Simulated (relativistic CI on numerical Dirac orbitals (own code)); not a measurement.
# Forbidden transitions in Ra LXVIII

Method of calculation: Dirac-Coulomb-Breit CI, separate exchange-only KLI orbitals for each configuration, QED by a radiative potential, unscaled Slater integrals (own radial code, finite nucleus).

Configuration list (outside the closed core [Ne]): 3s2 3p6 3d3, 3s2 3p5 3d4, 3s 3p6 3d4, 3s2 3p6 3d2 4s, 3s2 3p6 3d2 4p, 3s2 3p6 3d2 4d, 3s2 3p5 3d3 4s, 3s2 3p6 3d2 4f, 3s2 3p5 3d3 4p, 3s 3p6 3d3 4s, 3s2 3p6 3d 4s 4p, 3p6 3d5, 3p5 3d6, 3p5 3d5 4s, 3s2 3p6 3d 4s2, 3s2 3p6 4s2 4p, 3s2 3p6 4s2 4d, 3p6 3d4 4s, 3p5 3d4 4s2. Double excitations out of closed p, d and f shells are left out; levels of such configurations are missing from the list, as are those of other unlisted configurations, and high levels can miss mixing partners. These lack a partner that the ground configuration has and come out too high: 3s2 3p5 3d3 4p.

```tsv
λ vac (nm)	Lower	Upper	Type	A (s⁻¹)	E lower (Ry)	E upper (Ry)
1.5692	3s2 3p5 3d4 4I°_15/2 [88]	3s2 3p5 3d4 2I°_13/2 [184]	M1	2.45e+09	62.752	120.825
1.6017	3s2 3p5 3d4 2I°_13/2 [96]	3s2 3p5 3d4 2I°_13/2 [184]	M1	1.30e+09	63.933	120.825
1.6971	3s2 3p5 3d4 2H°_11/2 [113]	3s2 3p5 3d4 2I°_13/2 [184]	M1	4.18e+08	67.130	120.825
5.5048	3s2 3p6 3d3 4F_5/2 [2]	3s2 3p6 3d3 2D_3/2 [17]	M1	5.62e+06	11.463	28.017
5.7009	3s2 3p6 3d3 4P_3/2 [3]	3s2 3p6 3d3 2D_3/2 [17]	M1	2.86e+06	12.032	28.017
6.0553	3s2 3p6 3d3 4F_7/2 [8]	3s2 3p6 3d3 2D_5/2 [25]	M1	1.35e+07	23.706	38.755
6.1212	3s2 3p6 3d3 2D_3/2 [1]	3s2 3p6 3d3 2D_5/2 [7]	M1	2.67e+06	0.000	14.887
6.3104	3s2 3p6 3d3 4F_5/2 [2]	3s2 3p6 3d3 2F_7/2 [14]	M1	1.52e+06	11.463	25.904
6.4865	3s2 3p6 3d3 4P_3/2 [10]	3s2 3p6 3d3 2D_5/2 [25]	M1	2.70e+07	24.706	38.755
6.6414	3s2 3p6 3d3 4P_5/2 [13]	3s2 3p6 3d3 2D_5/2 [25]	M1	2.07e+07	25.034	38.755
6.6969	3s2 3p6 3d3 2H_9/2 [4]	3s2 3p6 3d3 2F_7/2 [14]	M1	6.93e+06	12.296	25.904
6.7027	3s2 3p6 3d3 2G_7/2 [5]	3s2 3p6 3d3 2F_5/2 [15]	M1	1.15e+07	12.399	25.995
6.7149	3s2 3p6 3d3 4F_5/2 [2]	3s2 3p6 3d3 4P_5/2 [13]	M1	5.12e+06	11.463	25.034
6.7479	3s2 3p6 3d3 2G_7/2 [5]	3s2 3p6 3d3 2F_7/2 [14]	M1	8.44e+06	12.399	25.904
6.8810	3s2 3p6 3d3 4F_5/2 [2]	3s2 3p6 3d3 4P_3/2 [10]	M1	2.07e+07	11.463	24.706
6.9404	3s2 3p6 3d3 2D_5/2 [7]	3s2 3p6 3d3 2D_3/2 [17]	M1	2.54e+07	14.887	28.017
6.9600	3s2 3p6 3d3 4P_3/2 [10]	3s2 3p6 3d3 2P_3/2 [20]	M1	3.02e+07	24.706	37.799
7.0090	3s2 3p6 3d3 4P_3/2 [3]	3s2 3p6 3d3 4P_5/2 [13]	M1	2.78e+07	12.032	25.034
7.0359	3s2 3p6 3d3 4P_3/2 [3]	3s2 3p6 3d3 2P_1/2 [12]	M1	3.30e+06	12.032	24.984
7.0910	3s2 3p6 3d3 2F_7/2 [14]	3s2 3p6 3d3 2D_5/2 [25]	M1	9.24e+06	25.904	38.755
7.1110	3s2 3p6 3d3 2P_1/2 [12]	3s2 3p6 3d3 2P_3/2 [20]	M1	2.06e+07	24.984	37.799
7.1386	3s2 3p6 3d3 4P_5/2 [13]	3s2 3p6 3d3 2P_3/2 [20]	M1	2.78e+07	25.034	37.799
7.1415	3s2 3p6 3d3 2F_5/2 [15]	3s2 3p6 3d3 2D_5/2 [25]	M1	1.66e+07	25.995	38.755
7.1548	3s2 3p6 3d3 4F_7/2 [8]	3s2 3p6 3d3 2G_9/2 [18]	M1	4.44e+07	23.706	36.442
7.1902	3s2 3p6 3d3 4P_3/2 [3]	3s2 3p6 3d3 4P_3/2 [10]	M1	4.78e+07	12.032	24.706
7.1939	3s2 3p6 3d3 2H_9/2 [4]	3s2 3p6 3d3 2H_11/2 [11]	M1	1.59e+07	12.296	24.964
7.2125	3s2 3p6 3d3 2G_7/2 [5]	3s2 3p6 3d3 4P_5/2 [13]	M1	2.35e+06	12.399	25.034
7.2625	3s2 3p6 3d3 2D_3/2 [1]	3s2 3p6 3d3 4P_1/2 [6]	M1	1.23e+07	0.000	12.548
7.3273	3s2 3p6 3d3 4P_1/2 [6]	3s2 3p6 3d3 2P_1/2 [12]	M1	4.98e+07	12.548	24.984
7.3371	3s2 3p5 3d4 4I°_13/2 [42]	3s2 3p5 3d4 4I°_15/2 [88]	M1	1.69e+07	50.332	62.752
7.4063	3s2 3p6 3d3 4F_9/2 [9]	3s2 3p6 3d3 2G_9/2 [18]	M1	3.24e+07	24.138	36.442
7.4433	3s2 3p6 3d3 4F_5/2 [2]	3s2 3p6 3d3 4F_7/2 [8]	M1	5.72e+07	11.463	23.706
7.4691	3s2 3p5 3d4 2K°_15/2 [43]	3s2 3p5 3d4 4I°_15/2 [88]	M1	1.78e+07	50.551	62.752
7.4949	3s2 3p6 3d3 4P_1/2 [6]	3s2 3p6 3d3 4P_3/2 [10]	M1	8.43e+06	12.548	24.706
7.5734	3s2 3p6 3d3 2D_3/2 [1]	3s2 3p6 3d3 4P_3/2 [3]	M1	3.35e+07	0.000	12.032
7.6954	3s2 3p6 3d3 2H_9/2 [4]	3s2 3p6 3d3 4F_9/2 [9]	M1	2.74e+07	12.296	24.138
7.7628	3s2 3p6 3d3 2G_7/2 [5]	3s2 3p6 3d3 4F_9/2 [9]	M1	1.53e+07	12.399	24.138
7.9390	3s2 3p6 3d3 2H_11/2 [11]	3s2 3p6 3d3 2G_9/2 [18]	M1	3.13e+06	24.964	36.442
7.9497	3s2 3p6 3d3 2D_3/2 [1]	3s2 3p6 3d3 4F_5/2 [2]	M1	4.27e+07	0.000	11.463
8.0596	3s2 3p6 3d3 2G_7/2 [5]	3s2 3p6 3d3 4F_7/2 [8]	M1	1.43e+07	12.399	23.706
8.0908	3s2 3p5 3d4 2I°_13/2 [52]	3s2 3p5 3d4 4I°_15/2 [88]	M1	3.14e+06	51.489	62.752
8.2041	3s2 3p6 3d3 2D_5/2 [7]	3s2 3p6 3d3 2F_5/2 [15]	M1	1.51e+07	14.887	25.995
8.2718	3s2 3p6 3d3 2D_5/2 [7]	3s2 3p6 3d3 2F_7/2 [14]	M1	3.52e+06	14.887	25.904
8.4866	3s2 3p6 3d3 2D_3/2 [17]	3s2 3p6 3d3 2D_5/2 [25]	M1	5.72e+06	28.017	38.755
8.9810	3s2 3p6 3d3 2D_5/2 [7]	3s2 3p6 3d3 4P_5/2 [13]	M1	9.43e+06	14.887	25.034
```

Terms are leading LS components. Brackets give the number of a level in order of energy, since labels repeat. The list gives strong lines, with weight on those to low levels, among the lowest 200 of 2277 levels, so that lines to higher ones, which can be the strongest, are missing. Levels whose partners in the same complex of configurations lie outside the list can be far off, and so can their lines. Rates are taken at the computed energies, electric ones in the length gauge.

At this charge energies of transitions that change n are usually good to better than 1 %, and those within a shell (Δn = 0) to a few per cent.

LS names give the leading component of a level, which can be under half, so a name can repeat, a term be missing and a line seem to break the LS rules.

Cost: the calculation behind this needed 1.3 s on one thread of Arm Neoverse V2. The host was shared with other jobs.
